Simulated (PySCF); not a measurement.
Method: PBE-D3(BJ)/def2-TZVP // B3LYP-D3(BJ)/def2-SVP in PySCF 2.14.0. Isolated molecules, 0 K electronic values unless said otherwise. One relaxed conformer stands for a flexible species; it need not be the lowest. 

Reference species: [B(CH3)3(H2O)] (neutral, multiplicity 1).

The HOMO–LUMO gap is 5.51 eV and the LUMO is -0.94 eV.

Changed species: [B(CH3)3(S(CH3)2)] (adduct with S(CH3)2; the reference has adduct with H2O).

### Question
Predict the effect on the HOMO–LUMO gap and LUMO.

### Answer
the HOMO–LUMO gap rises by 0.07 eV, to 5.58 eV; the LUMO rises by 0.35 eV, to -0.59 eV.
